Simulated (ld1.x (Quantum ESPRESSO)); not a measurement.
## silicon: PAW pseudisation with LDA (PZ), scalar-relativistic reference atom.

The input file (ld1.x (Quantum ESPRESSO) 7.5):

```
&input
   title='Si', zed=14., rel=1, dft='PZ', iswitch=3,
   config='[Ne] 3s2 3p1',
   nld=2, rlderiv=1.05, eminld=-13.0, emaxld=5.0, deld=0.04
 /
 &inputp
   pseudotype=3, lpaw=.true., tm=.true., lloc=-2, rcloc=0.85,
   nlcc=.true.,
   which_augfun='BESSEL', rmatch_augfun=0.85,
   file_pseudopw='Si.UPF', file_wfcaegen='ae.wfc', file_wfcncgen='nc.wfc', file_beta='beta', file_chi='chi', file_wfcusgen='us.wfc'
 /
4
2S  1  0   2.00   0.00  0.90  0.95  0.0
3S  2  0   2.00   0.00  0.90  0.95  0.0
2P  2  1   6.00   0.00  0.75  0.90  0.0
3P  3  1   1.00   0.00  0.75  0.90  0.0
 &test
   configts(1)='2s2 2p6 3s2 3p1'
 /
```

Command:

```bash
ld1.x < Si.in > Si.out
```

The program printed (shortened: banner, matrices, multipoles, cross overlaps and the repeated all-electron block are left out):

```
Program LD1 v.7.5
     --------------------------- All-electron run ----------------------------

     Si
     scalar relativistic calculation

     atomic number is 14.00
     dft =PZ   lsd =0 sic =0 latt =0  beta=0.20 tr2=1.0E-14
     Exchange-correlation= PZ
                           (   1   1   0   0   0   0   0)
     mesh =1141 r(mesh) = 100.57892 a.u. xmin = -7.00 dx = 0.01250
     1 Ry =  13.60569312 eV, c = 137.03599908

     n l     nl                  e(Ry)          e(Ha)          e(eV)
     1 0     1S 1( 2.00)      -131.4277       -65.7138     -1788.1647
     2 0     2S 1( 2.00)       -10.8954        -5.4477      -148.2396
     2 1     2P 1( 6.00)        -7.7264        -3.8632      -105.1226
     3 0     3S 1( 2.00)        -1.4045        -0.7022       -19.1086
     3 1     3P 1( 1.00)        -0.8638        -0.4319       -11.7532

     final scf error:  5.7E-15 reached in  21 iterations

     Etot =    -577.064005 Ry,    -288.532002 Ha,   -7851.355761 eV

     Ekin =     577.969901 Ry,     288.984951 Ha,    7863.681109 eV
     Encl =   -1371.152297 Ry,    -685.576149 Ha,  -18655.477384 eV
     Eh   =     254.837825 Ry,     127.418912 Ha,    3467.245239 eV
     Exc  =     -38.719433 Ry,     -19.359717 Ha,    -526.804725 eV

     normalization and overlap integrals

     s(1S/1S) =  1.000000  <r> =   0.1116  <r2> =    0.0168  r(max) =   0.0732
     s(2S/2S) =  1.000000  <r> =   0.5703  <r2> =    0.3891  r(max) =   0.4543
     s(2P/2P) =  1.000000  <r> =   0.5382  <r2> =    0.3659  r(max) =   0.3861
     s(3S/3S) =  1.000000  <r> =   2.0529  <r2> =    4.8689  r(max) =   1.7306
     s(3P/3P) =  1.000000  <r> =   2.4499  <r2> =    7.0371  r(max) =   2.0106

     ------------------------ End of All-electron run ------------------------

     --------------------- Generating PAW atomic setup --------------------

      Generating local potential from pseudized AE potential:
      Matching radius rcloc =   0.8500
      Enforcing V''(0)=0 (lloc=-2)

      Local pseudo, rcloc= 0.849 Estimated cut-off energy=    41.86 Ry

      Computing core charge for nlcc:

       r > 0.16 : true rho core
       r < 0.16 : rho core = a sin(br)/r    a=  70.81  b=  15.74

      Integrated core pseudo-charge :   1.15
      Wfc-us  2S rcutus= 0.962  Estimated cut-off energy=    56.96 Ry
      Wfc-us  3S rcutus= 0.962  Estimated cut-off energy=   118.90 Ry
      Wfc-us  2P rcutus= 0.892  Estimated cut-off energy=   102.85 Ry
      Wfc-us  3P rcutus= 0.892  Estimated cut-off energy=   195.15 Ry

     Required augmentation: BESSEL   radius:    0.850000
     Suggested rho cutoff for augmentation:  73.78 Ry

     Estimated PAW energy = -218.324317 Ryd

     ------------------- End of pseudopotential generation -------------------

     Computing logarithmic derivative in   1.05624
     Computing logarithmic derivative in   1.05624
     Computing the partial wave expansion
     R is outside the sphere for l=    0 j= 0.00
     R is outside the sphere for l=    0 j= 0.00
     R is outside the sphere for l=    1 j= 0.00
     R is outside the sphere for l=    1 j= 0.00

     ---------------------- Testing the pseudopotential ----------------------

     Si
     scalar relativistic calculation

     atomic number is 14.00   valence charge is 12.00
     dft = SLA  PZ   NOGX NOGC   lsd =0 sic =0 latt =0  beta=0.20 tr2=1.0E-14
     mesh =1141 r(mesh) = 100.57892 xmin = -7.00 dx = 0.01250

     n l     nl             e AE (Ry)        e PS (Ry)    De AE-PS (Ry)
     1 0     2S   1( 2.00)      -10.89541      -10.89519       -0.00022
     2 1     2P   1( 6.00)       -7.72637       -7.72615       -0.00022
     2 0     3S   1( 2.00)       -1.40446       -1.40442       -0.00004
     3 1     3P   1( 1.00)       -0.86384       -0.86381       -0.00004

     eps = 8.7E-17  iter =  6

     Etot =    -577.064005 Ry,    -288.532002 Ha,   -7851.355761 eV
     Etotps =  -218.324287 Ry,    -109.162144 Ha,   -2970.453253 eV

     Ekin =     209.160626 Ry,     104.580313 Ha,    2845.775293 eV
     Encl =    -526.554449 Ry,    -263.277224 Ha,   -7164.138239 eV
     Ehrt =     137.789326 Ry,      68.894663 Ha,    1874.719289 eV
     Ecxc =     -38.719791 Ry,     -19.359896 Ha,    -526.809596 eV
     (Ecc =      -5.342756 Ry,      -2.671378 Ha,     -72.691899 eV)

     ---------------------- End of pseudopotential test ----------------------
```

Generation and configuration tests took about 2 s on one core of a shared server CPU.

Transferability test of the new file with ld1.x, input:

```
&input
   title='Si', zed=14., rel=1, dft='PZ', iswitch=2,
   config='[Ne] 3s2 3p1'
 /
 &test
   file_pseudo='Si.UPF', nconf=10,
   configts(1)='2s2 2p6 3s2 3p1',
   configts(2)='2s2 2p6 3s2 3p2',
   configts(3)='2s2 2p6 3s2 3p0',
   configts(4)='2s2 2p6 3s1 3p0',
   configts(5)='2s2 2p5 3s2 3p2',
   configts(6)='2s2 2p6 3s2 3p1.5',
   configts(7)='2s2 2p6 3s2 3p2.3',
   configts(8)='2s2 2p6 3s1 3p3',
   configts(9)='2s2 2p6 3s2 3p1', lsdts(9)=1,
   configts(10)='2s2 2p6 3s2 3p2', lsdts(10)=1
 /
```

```bash
ld1.x < Si.test.in > Si.test.out
```

Pseudopotential blocks of its output, shortened (energy terms left out; the distinct warnings before each block abridged to one line each):

```
     ---------------------- Testing the pseudopotential ----------------------

     n l     nl             e AE (Ry)        e PS (Ry)    De AE-PS (Ry)
     1 0     2S   1( 2.00)      -10.89541      -10.89519       -0.00022
     2 1     2P   1( 6.00)       -7.72637       -7.72615       -0.00022
     2 0     3S   1( 2.00)       -1.40446       -1.40442       -0.00004
     3 1     3P   1( 1.00)       -0.86384       -0.86381       -0.00004

     eps = 8.7E-17  iter =  6

     Etot =    -577.064005 Ry,    -288.532002 Ha,   -7851.355761 eV
     Etotps =  -218.324287 Ry,    -109.162144 Ha,   -2970.453253 eV

     ---------------------- End of pseudopotential test ----------------------

          Warning: n=2, l=1 expected 0 nodes, found 1
     ---------------------- Testing the pseudopotential ----------------------

     n l     nl             e AE (Ry)        e PS (Ry)    De AE-PS (Ry)
     1 0     2S   1( 2.00)      -10.19677      -10.19650       -0.00026
     2 1     2P   1( 6.00)       -7.02650       -7.02619       -0.00031
     2 0     3S   1( 2.00)       -0.79999       -0.79997       -0.00002
     3 1     3P   1( 2.00)       -0.30639       -0.30637       -0.00002

     eps = 1.5E-15  iter =  9

     Etot =    -577.639429 Ry,    -288.819714 Ha,   -7859.184802 eV
     Etotps =  -218.899714 Ry,    -109.449857 Ha,   -2978.282330 eV
     dEtot_ae =      -0.575424 Ry
     dEtot_ps =      -0.575427 Ry,   Delta E=       0.000003 Ry

     ---------------------- End of pseudopotential test ----------------------

          ---------------------- Testing the pseudopotential ----------------------

     n l     nl             e AE (Ry)        e PS (Ry)    De AE-PS (Ry)
     1 0     2S   1( 2.00)      -11.76464      -11.76450       -0.00014
     2 1     2P   1( 6.00)       -8.59808       -8.59805       -0.00002
     2 0     3S   1( 2.00)       -2.10683       -2.10678       -0.00005
     3 1     3P   1( 0.00)       -1.51840       -1.51835       -0.00005

     eps = 9.6E-15  iter =  7

     Etot =    -575.879637 Ry,    -287.939818 Ha,   -7835.241612 eV
     Etotps =  -217.139905 Ry,    -108.569953 Ha,   -2954.338918 eV
     dEtot_ae =       1.184368 Ry
     dEtot_ps =       1.184382 Ry,   Delta E=      -0.000014 Ry

     ---------------------- End of pseudopotential test ----------------------

          BEWARE! Errors in PS-KS equations
     Warning: n=1, l=0 expected 0 nodes, found 1
     Warning: n=2, l=0 expected 1 nodes, found 2
     Warning: n=3, l=1 expected 1 nodes, found 3
     ---------------------- Testing the pseudopotential ----------------------

     n l     nl             e AE (Ry)        e PS (Ry)    De AE-PS (Ry)
     1 0     2S   1( 2.00)      -12.87260      -16.68332        3.81073  !
     2 1     2P   1( 6.00)       -9.70792       -9.70792        0.00000
     2 0     3S   1( 1.00)       -2.91757       -2.91921        0.00164
     3 1     3P   1( 0.00)       -2.28100       -2.28100        0.00000

     eps = 2.8E-28  iter =  6

     Etot =    -573.370043 Ry,    -286.685022 Ha,   -7801.096854 eV
     Etotps =  -109.456395 Ry,     -54.728198 Ha,   -1489.230127 eV
     dEtot_ae =       3.693962 Ry
     dEtot_ps =     108.867892 Ry,   Delta E=    -105.173930 Ry

     ---------------------- End of pseudopotential test ----------------------

          ---------------------- Testing the pseudopotential ----------------------

     n l     nl             e AE (Ry)        e PS (Ry)    De AE-PS (Ry)
     1 0     2S   1( 2.00)      -12.29890      -12.30027        0.00137
     2 1     2P   1( 5.00)       -9.21277       -9.21665        0.00388
     2 0     3S   1( 2.00)       -1.63976       -1.63952       -0.00024
     3 1     3P   1( 2.00)       -1.03913       -1.03922        0.00009

     eps = 1.0E-15  iter = 12

     Etot =    -569.548519 Ry,    -284.774260 Ha,   -7749.102373 eV
     Etotps =  -210.806072 Ry,    -105.403036 Ha,   -2868.162719 eV
     dEtot_ae =       7.515485 Ry
     dEtot_ps =       7.518216 Ry,   Delta E=      -0.002730 Ry

     ---------------------- End of pseudopotential test ----------------------

          ---------------------- Testing the pseudopotential ----------------------

     n l     nl             e AE (Ry)        e PS (Ry)    De AE-PS (Ry)
     1 0     2S   1( 2.00)      -10.52247      -10.52222       -0.00025
     2 1     2P   1( 6.00)       -7.35267       -7.35240       -0.00028
     2 0     3S   1( 2.00)       -1.08744       -1.08741       -0.00003
     3 1     3P   1( 1.50)       -0.57065       -0.57062       -0.00003

     eps = 7.8E-15  iter =  6

     Etot =    -577.421518 Ry,    -288.710759 Ha,   -7856.219982 eV
     Etotps =  -218.681802 Ry,    -109.340901 Ha,   -2975.317485 eV
     dEtot_ae =      -0.357514 Ry
     dEtot_ps =      -0.357514 Ry,   Delta E=       0.000001 Ry

     ---------------------- End of pseudopotential test ----------------------

          ---------------------- Testing the pseudopotential ----------------------

     n l     nl             e AE (Ry)        e PS (Ry)    De AE-PS (Ry)
     1 0     2S   1( 2.00)      -10.02759      -10.02733       -0.00027
     2 1     2P   1( 6.00)       -6.85717       -6.85685       -0.00033
     2 0     3S   1( 2.00)       -0.64538       -0.64537       -0.00001
     3 1     3P   1( 2.30)       -0.16491       -0.16490       -0.00001

     eps = 3.5E-15  iter =  9

     Etot =    -577.709759 Ry,    -288.854880 Ha,   -7860.141699 eV
     Etotps =  -218.970041 Ry,    -109.485020 Ha,   -2979.239177 eV
     dEtot_ae =      -0.645755 Ry
     dEtot_ps =      -0.645754 Ry,   Delta E=      -0.000001 Ry

     ---------------------- End of pseudopotential test ----------------------

          ---------------------- Testing the pseudopotential ----------------------

     n l     nl             e AE (Ry)        e PS (Ry)    De AE-PS (Ry)
     1 0     2S   1( 2.00)      -10.31489      -10.31444       -0.00044
     2 1     2P   1( 6.00)       -7.14351       -7.14297       -0.00054
     2 0     3S   1( 1.00)       -0.85547       -0.85544       -0.00003
     3 1     3P   1( 3.00)       -0.34880       -0.34878       -0.00002

     eps = 3.4E-15  iter =  8

     Etot =    -577.139155 Ry,    -288.569577 Ha,   -7852.378228 eV
     Etotps =  -218.399429 Ry,    -109.199715 Ha,   -2971.475615 eV
     dEtot_ae =      -0.075150 Ry
     dEtot_ps =      -0.075142 Ry,   Delta E=      -0.000008 Ry

     ---------------------- End of pseudopotential test ----------------------

          ---------------------- Testing the pseudopotential ----------------------

     n l     nl             e AE (Ry)        e PS (Ry)    De AE-PS (Ry)
     1 0     2S   1( 1.00)      -10.89588      -10.89567       -0.00021
     2 1     2P   1( 3.00)       -7.72798       -7.72776       -0.00022
     2 0     3S   1( 1.00)       -1.43202       -1.43198       -0.00004
     3 1     3P   1( 1.00)       -0.88956       -0.88952       -0.00004
     1 0     2S   2( 1.00)      -10.88669      -10.88645       -0.00024
     2 1     2P   2( 3.00)       -7.71639       -7.71617       -0.00022
     2 0     3S   2( 1.00)       -1.36706       -1.36703       -0.00003
     3 1     3P   2( 0.00)       -0.82875       -0.82872       -0.00004

     eps = 9.8E-15  iter =  6

     Etot =    -577.079039 Ry,    -288.539519 Ha,   -7851.560306 eV
     Etotps =  -218.339323 Ry,    -109.169661 Ha,   -2970.657824 eV
     dEtot_ae =      -0.015034 Ry
     dEtot_ps =      -0.015036 Ry,   Delta E=       0.000002 Ry

     ---------------------- End of pseudopotential test ----------------------

          ---------------------- Testing the pseudopotential ----------------------

     n l     nl             e AE (Ry)        e PS (Ry)    De AE-PS (Ry)
     1 0     2S   1( 1.00)      -10.18682      -10.18657       -0.00025
     2 1     2P   1( 3.00)       -7.01826       -7.01793       -0.00033
     2 0     3S   1( 1.00)       -0.83439       -0.83437       -0.00002
     3 1     3P   1( 2.00)       -0.33761       -0.33758       -0.00002
     1 0     2S   2( 1.00)      -10.17256      -10.17227       -0.00029
     2 1     2P   2( 3.00)       -7.00026       -6.99994       -0.00032
     2 0     3S   2( 1.00)       -0.73192       -0.73191       -0.00001
     3 1     3P   2( 0.00)       -0.24557       -0.24555       -0.00002

     eps = 3.8E-15  iter =  9

     Etot =    -577.684373 Ry,    -288.842186 Ha,   -7859.796298 eV
     Etotps =  -218.944655 Ry,    -109.472328 Ha,   -2978.893793 eV
     dEtot_ae =      -0.620368 Ry
     dEtot_ps =      -0.620368 Ry,   Delta E=       0.000000 Ry

     ---------------------- End of pseudopotential test ----------------------
```
